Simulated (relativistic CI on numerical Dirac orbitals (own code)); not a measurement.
## Energy levels of No³⁵⁺

These numbers are calculated, not measured: Dirac-Coulomb-Breit CI, orbitals from a KLI potential per configuration, QED by a radiative potential, unscaled Slater integrals (own radial code, finite nucleus).

Configuration list (outside the closed core [Kr] 4d10): 4f¹⁴5s²5p⁵, 4f¹⁴5s5p⁶, 4f¹⁴5s²5p⁴5d, 4f¹⁴5s²5p⁴5f, 4f¹⁴5s5p⁵5d, 4f¹⁴5s²5p⁴5g, 4f¹⁴5s5p⁵5f, 4f¹³5s²5p⁶, 4f¹⁴5p⁶5d, 4f¹⁴5s²5p⁴6s, 4f¹⁴5s²5p³5d5f, 4f¹⁴5s5p⁴5d², 4f¹⁴5s5p⁵5g, 4f¹⁴5s²5p⁴6p, 4f¹⁴5p⁶5f, 4f¹⁴5p⁶6s, 4f¹⁴5s²5p³5f6s, 4f¹⁴5s5p⁴5d6s, 4f¹³5s²5p⁵5d, 4f¹⁴5s5p⁵6s, 4f¹⁴5s²5p⁴6d, 4f¹⁴5p⁶5g, 4f¹⁴5s²5p³5f5g, 4f¹⁴5s5p⁴5d5g, 4f¹⁴5p⁵5d², 4f¹⁴5p⁴5d³, 4f¹⁴5p⁴5d²5f, 4f¹⁴5p⁴5d²5g, 4f¹⁴5s²5p³5d6s, 4f¹⁴5s²5p²5d²6s, 4f¹⁴5s²5p²5d5f6s, 4f¹⁴5s5p³5d²6s, 4f¹⁴5s²5p²5d5g6s, 4f¹⁴5s5p³5d5f6s, 4f¹⁴5s²5p³6s², 4f¹⁴5s²5p²5d6s², 4f¹⁴5s²5p²5f6s², 4f¹⁴5s5p³5d6s², 4f¹⁴5s²5p²5g6s², 4f¹⁴5s5p³5f6s². Double excitations out of closed p, d and f shells are left out; levels of such configurations are missing from the list, as are those of other unlisted configurations, and high levels can miss mixing partners. These lack a partner that the ground configuration has and come out too high: 4f¹³5s²5p⁶, 4f¹⁴5s²5p⁴6s, 4f¹⁴5s²5p⁴6p, 4f¹³5s²5p⁵5d, 4f¹⁴5s²5p⁴6d.

The lowest level is 4f¹⁴5s²5p⁵ ²P°3/2, with 100 % of that term; Hund's rules for 4f¹⁴5s²5p⁵ give ²P° with J = 3/2, in agreement.

```csv
No.,Configuration,Term,J,E (10³ cm⁻¹),%,Next component (%),Landé g
1,4f¹⁴5s²5p⁵,²P°,3/2,0.0,100,,1.330
2,4f¹⁴5s²5p⁴5d,⁴D,3/2,1040.2,34,33 ²D,1.186
3,4f¹⁴5s²5p⁴5d,⁴D,5/2,1058.3,38,23 ²F,1.189
4,4f¹⁴5s²5p⁴5d,⁴P,1/2,1060.2,49,29 ²P,1.675
5,4f¹⁴5s²5p⁴5d,²F,7/2,1071.0,35,29 ⁴F,1.114
6,4f¹⁴5s²5p⁵,²P°,1/2,1101.6,100,,0.660
7,4f¹⁴5s²5p⁴5d,²D,3/2,1126.5,65,18 ⁴F,0.840
8,4f¹⁴5s²5p⁴5d,²F,7/2,1237.1,49,41 ⁴D,1.250
9,4f¹⁴5s²5p⁴5d,⁴F,9/2,1244.4,68,32 ²G,1.259
10,4f¹⁴5s²5p⁴5d,²P,1/2,1266.2,56,23 ²S,1.240
11,4f¹⁴5s²5p⁴5d,²D,5/2,1324.1,54,22 ⁴P,1.213
12,4f¹⁴5s²5p⁴5d,²P,3/2,1361.5,40,33 ²D,1.201
13,4f¹⁴5s²5p⁴5d,²D,5/2,1386.9,57,16 ⁴D,1.175
14,4f¹⁴5s5p⁶,²S,1/2,1846.3,88,6 4f¹⁴5s²5p⁴5d ⁴P,2.003
15,4f¹⁴5s²5p⁴5d,⁴D,1/2,2111.5,80,15 ²P,0.183
16,4f¹⁴5s²5p⁴5d,⁴D,3/2,2141.2,33,32 ⁴F,0.946
17,4f¹⁴5s²5p⁴5d,⁴F,5/2,2163.6,49,37 ²F,0.988
18,4f¹⁴5s²5p⁴5d,²G,7/2,2171.5,59,25 ²F,1.007
19,4f¹⁴5s²5p⁴5d,²D,5/2,2266.2,49,26 ²F,1.140
20,4f¹⁴5s²5p⁴5d,²S,1/2,2268.0,36,28 ²P,1.800
21,4f¹⁴5s²5p⁴5d,²P,3/2,2268.9,44,24 ²D,1.241
22,4f¹⁴5s²5p⁴5d,⁴D,7/2,2321.8,45,38 ⁴F,1.304
23,4f¹⁴5s²5p⁴5d,²P,3/2,2343.7,50,19 ⁴P,1.284
24,4f¹⁴5s²5p⁴5d,²F,5/2,2355.2,47,20 ⁴P,1.135
25,4f¹⁴5s²5p⁴5d,²G,9/2,2358.9,68,32 ⁴F,1.179
26,4f¹⁴5s²5p⁴5d,²D,5/2,2373.5,53,28 ⁴P,1.256
27,4f¹⁴5s²5p⁴5d,²F,7/2,2397.1,74,13 ⁴F,1.149
28,4f¹⁴5s²5p⁴5d,²D,3/2,2500.8,66,14 ²P,0.865
29,4f¹⁴5s²5p⁴5d,²P,1/2,2531.5,68,28 ²S,1.081
30,4f¹⁴5s²5p⁴5f,²F°,5/2,2625.2,38,38 ⁴F°,1.004
31,4f¹⁴5s²5p⁴5f,²D°,3/2,2635.6,39,32 ⁴D°,0.848
32,4f¹⁴5s²5p⁴5f,⁴F°,7/2,2645.7,44,18 ²F°,1.138
33,4f¹⁴5s²5p⁴5f,⁴D°,1/2,2657.0,64,31 ²P°,0.223
34,4f¹⁴5s²5p⁴5f,⁴G°,9/2,2670.3,34,29 ²G°,1.109
35,4f¹⁴5s²5p⁴5f,²G°,9/2,2695.8,55,33 ⁴F°,1.167
36,4f¹⁴5s²5p⁴5f,⁴G°,11/2,2707.2,68,32 ²H°,1.211
37,4f¹⁴5s²5p⁴5f,²F°,5/2,2709.0,51,23 ⁴D°,0.995
38,4f¹⁴5s²5p⁴5f,²D°,3/2,2725.2,43,31 ²P°,1.060
39,4f¹⁴5s²5p⁴5f,²F°,7/2,2758.3,54,27 ²G°,1.098
40,4f¹⁴5s²5p⁴5f,²D°,5/2,2772.7,42,39 ²F°,0.998
41,4f¹⁴5s²5p⁴5f,²F°,7/2,2779.6,63,15 ⁴D°,1.147
42,4f¹⁴5s5p⁵5d,⁴P°,1/2,2885.2,91,7 ⁴D°,2.432
43,4f¹⁴5s5p⁵5d,⁴P°,3/2,2920.6,60,30 ⁴D°,1.490
44,4f¹⁴5s5p⁵5d,⁴D°,5/2,2952.9,43,22 ⁴F°,1.257
45,4f¹⁴5s5p⁵5d,⁴F°,7/2,2956.7,45,39 ²F°,1.211
46,4f¹⁴5s5p⁵5d,²P°,1/2,3029.2,69,27 ⁴D°,0.466
47,4f¹⁴5s5p⁵5d,²F°,5/2,3038.6,57,18 ⁴F°,0.982
48,4f¹⁴5s5p⁵5d,²D°,3/2,3039.0,47,20 ⁴F°,0.881
49,4f¹⁴5s²5p⁴6s,⁴P,5/2,3074.6,68,31 ²D,1.471
50,4f¹⁴5s²5p⁴6s,²P,3/2,3092.4,56,32 ²D,1.204
51,4f¹⁴5s5p⁵5d,⁴F°,9/2,3093.8,97,2 4f¹⁴5s²5p⁴5f ²G°,1.324
52,4f¹⁴5s5p⁵5d,²D°,5/2,3129.9,53,34 ⁴P°,1.316
53,4f¹⁴5s²5p⁴6s,²S,1/2,3137.3,64,24 ⁴P,2.006
54,4f¹⁴5s5p⁵5d,⁴D°,7/2,3147.0,58,36 ²F°,1.309
55,4f¹⁴5s5p⁵5d,²D°,3/2,3183.0,52,39 ²P°,1.048
56,4f¹⁴5s5p⁵5d,²F°,7/2,3215.7,72,17 ⁴F°,1.183
57,4f¹⁴5s5p⁵5d,²D°,5/2,3243.5,55,28 ²F°,1.131
58,4f¹⁴5s5p⁵5d,²P°,1/2,3289.2,68,26 ⁴D°,0.595
59,4f¹⁴5s5p⁵5d,²P°,3/2,3322.9,55,16 ⁴D°,1.258
60,4f¹⁴5s²5p⁴5d,²D,3/2,3353.3,51,25 ⁴F,0.809
61,4f¹⁴5s²5p⁴6p,⁴P°,3/2,3447.4,32,26 ²P°,1.475
62,4f¹⁴5s²5p⁴6p,²D°,5/2,3453.0,36,27 ⁴D°,1.205
63,4f¹⁴5s²5p⁴5d,²D,5/2,3485.1,40,18 ²F,1.193
64,4f¹⁴5s²5p⁴6p,²P°,1/2,3507.7,73,19 ⁴D°,0.665
65,4f¹³5s²5p⁶,²F°,7/2,3653.4,100,,1.136
66,4f¹⁴5s²5p³5d5f,⁴I,9/2,3666.7,31,27 ²H,0.899
67,4f¹⁴5s²5p³5d5f,⁴H,7/2,3675.5,29,25 ²G,0.890
68,4f¹⁴5s²5p³5d5f,⁴G,5/2,3701.0,49,23 ⁶H,0.607
69,4f¹⁴5s²5p³5d5f,⁴F,3/2,3702.1,26,24 ²D,0.904
70,4f¹⁴5s²5p³5d5f,⁴I,11/2,3704.1,21,19 ²I,1.016
```

Energies count from the lowest computed level; ° marks odd parity.

The mean weight of the leading LS term, summed over parents, in these 70 levels is 55 %, and that of the leading jj configuration (from the same eigenvectors) 95 %, so jj coupling describes them better and the LS labels are nominal.

At this charge energies of transitions that change n are usually good to better than 1 %, and those within a shell (Δn = 0) to a few per cent.

LS names give the leading component of a level, which can be under half, so a name can repeat, a term be missing and a line seem to break the LS rules.

The run behind this took 8.1 s on one thread of Intel Xeon 6975P-C (Granite Rapids). The host was shared, so the time is rough.
